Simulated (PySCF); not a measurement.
Match the calculated data to a structure.

All candidates are C9H8.

* 13C NMR: chemical shifts (computed TMS as zero) by class: 156.7 (1 C), 152.3 (1 C), 150.2 (1 C), 135.8 (1 C), 133.6 (1 C), 118.5 (1 C), 92.6 (1 C), 87.4 (1 C), 19.6 (1 C) ppm [GIAO PBE0/pcSseg-1]
* Rotational structure: rotational constants A, B, C: 2.287, 1.692, 0.978 GHz [GFN2-xTB]
* Dipole: 1.59 D [PBE0/pcSseg-1]
* 1H NMR: chemical shifts (computed TMS as zero) by class: 7.24 (1 H), 6.99 (1 H), 6.58 (1 H), 6.20 (1 H), 3.15 (1 H), 2.88 (3 H) ppm [GIAO PBE0/pcSseg-1]

Electronic properties: PySCF, gas phase, density fitting. Levels stand in brackets. Isolated species at its GFN2-xTB geometry, gas phase. Each NMR value is the plain mean over a class of atoms that symmetry, rotation or inversion makes alike.

**Question.** Which candidate is it?
A. `C#CC1=CC=C/C1=C/C`
B. `C=C=Cc1ccccc1`
C. `C#CC1C=CC=CC=C1`
D. `CC#Cc1ccccc1`

**Answer.** A. It is `C#CC1=CC=C/C1=C/C`. Numbering: `[CH:1]#[C:2][C:3]1=[CH:4][CH:5]=[CH:6]/[C:7]1=[CH:8]/[CH3:9]`. Its formula, C9H8, gives 6 degrees of unsaturation: 1 ring and 5 π bonds in the structure found. 9 carbons fall into 9 classes; from least to most shielded: alkene CH carbon [C8] (156.7 ppm), alkene CH carbon [C4] (152.3 ppm), fully substituted alkene carbon [C7] (150.2 ppm), alkene CH carbon [C5] (135.8 ppm), alkene CH carbon [C6] (133.6 ppm), fully substituted alkene carbon [C3] (118.5 ppm), terminal alkyne carbon [C1] (92.6 ppm), alkyne carbon [C2] (87.4 ppm), allylic carbon [C9] (19.6 ppm). Hydrogen classes from least to most shielded: 1 H on an alkene CH carbon, C4 (7.24 ppm), 1 H on an alkene CH carbon, C8 (6.99 ppm), 1 H on an alkene CH carbon, C5 (6.58 ppm), 1 H on an alkene CH carbon, C6 (6.20 ppm), 1 H on a terminal alkyne carbon, C1 (3.15 ppm), 3 H on an allylic carbon, C9 (2.88 ppm, a mean of values up to 2.6 ppm apart in this geometry). By its constants the optimised geometry is an asymmetric top.

The others, at the same levels:
- `C#CC1C=CC=CC=C1` fails: it has 6 carbon classes against 9; its computed 13C shifts are 137.5 (2 C), 130.1 (2 C), 127.5 (2 C), 91.9 (1 C), 74.9 (1 C), 33.8 (1 C) ppm, 1H shifts are 7.14 (2 H), 6.57 (2 H), 5.38 (2 H), 1.81 (1 H), 1.59 (1 H) ppm and rotational constant A is 3.686 GHz (against 2.287 GHz).
- `CC#Cc1ccccc1` fails: it has 7 carbon classes against 9; its computed 13C shifts are 138.6 (2 C), 133.6 (2 C), 132.6 (1 C), 129.0 (1 C), 96.0 (1 C), 87.5 (1 C), 5.8 (1 C) ppm, 1H shifts are 7.74 (2 H), 7.57 (2 H), 7.51 (1 H), 2.28 (3 H) ppm and rotational constant A is 5.558 GHz (against 2.287 GHz).
- `C=C=Cc1ccccc1` fails: it has 7 carbon classes against 9; its computed 13C shifts are 223.9 (1 C), 138.6 (1 C), 134.2 (2 C), 132.5 (2 C), 132.5 (1 C), 100.0 (1 C), 83.3 (1 C) ppm, 1H shifts are 7.64 (2 H), 7.61 (2 H), 7.45 (1 H), 6.32 (1 H), 5.47 (2 H) ppm and rotational constant A is 4.654 GHz (against 2.287 GHz).

Each candidate is one conformer, not necessarily the lowest. The conformers computed, where there is a choice (atom-mapped SMILES and torsion angles):
- `[CH2:1]=[C:2]=[CH:3][c:4]1[cH:5][cH:6][cH:7][cH:8][cH:9]1`: C2–C3–C4–C5 180°

Cost: 5 timed runs behind this (inputs of 17 atoms) took 22 to 44 s of wall time each (median 25 s), on one thread of Arm Neoverse V2 (where recorded). Some hosts were shared, so the times are rough.
